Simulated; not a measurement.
Reactions of `[F][Hf]([F])([Cl])[Br]`.

Program: an electronic-structure code. Geometries: PBE0-D4/def2-TZVP. ΔE: electronic, gas phase. CBS: MP2 limit from def2 TZ/QZ plus the TZ coupled-cluster correction, frozen cores. Double bonds are as drawn, so ΔE can hold a change between cis and trans. Functionals use def2-TZVPP. Elements past krypton have def2 core potentials. For Br, Ga, Ge, Hf outer-core shells are correlated without core-valence functions, which leaves a few kJ/mol of doubt a bond. Scalar relativity is left out up to krypton. One conformer a species, not always the lowest.

```tsv
reaction	CCSD(T)/CBS(def2) (eV)
`[F][Hf]([F])([Cl])[Br]` + `Fc1ccc[nH]1` → `[F][Hf]([F])([F])[Cl]` + `Brc1ccc[nH]1`	-0.52
`[F][Hf]([F])([Cl])[Br]` + `C[CH2][Al]([OH])[F]` → `[OH][Hf]([F])([Cl])[Br]` + `C[CH2][Al]([F])[F]`	-0.13
`[F][Hf]([F])([Cl])[Br]` + `[CH3][Ga]([F])[F]` → `[CH3][Hf]([F])([F])[Cl]` + `[F][Ga]([F])[Br]`	0.98
`[F][Hf]([F])([Cl])[Br]` + `OC(O)Br` → `[OH][Hf]([F])([F])[Br]` + `OC(Cl)Br`	?
`[F][Hf]([F])([Cl])[Br]` + `F/C=C/Br` → `[F][Hf]([F])([Br])[Br]` + `F/C=C/Cl`	?
`[F][Hf]([F])([Cl])[Br]` + `[NH2][Ge][Br]` → `[NH2][Hf]([F])([Cl])[Br]` + `[F][Ge][Br]`	0.68
```

Problem. Fill in the missing values. (Estimate.)

Solution. Computed: `[F][Hf]([F])([Cl])[Br]` + `OC(O)Br` → `[OH][Hf]([F])([F])[Br]` + `OC(Cl)Br`: +0.30 eV; `[F][Hf]([F])([Cl])[Br]` + `F/C=C/Br` → `[F][Hf]([F])([Br])[Br]` + `F/C=C/Cl`: +0.07 eV.

Largest T1 diagnostic: 0.016, for `[F][Hf]([F])([F])[Cl]`.

Wall times of runs on species here (3 to 11 atoms): PBE0-D4/def2-TZVPP single point (19 runs), 1.1 to 4.4 s each on 2 to 4 threads; CCSD(T)/def2-TZVPP single point (19 runs), 2.5 s to 5.8 min each on 2 to 4 threads, plus one NVIDIA H100 GPU for one of the runs. They ran on various AMD EPYC, Arm Neoverse and Intel Xeon processors (where recorded). Some hosts and some GPUs were shared with other jobs. The program was a development build.
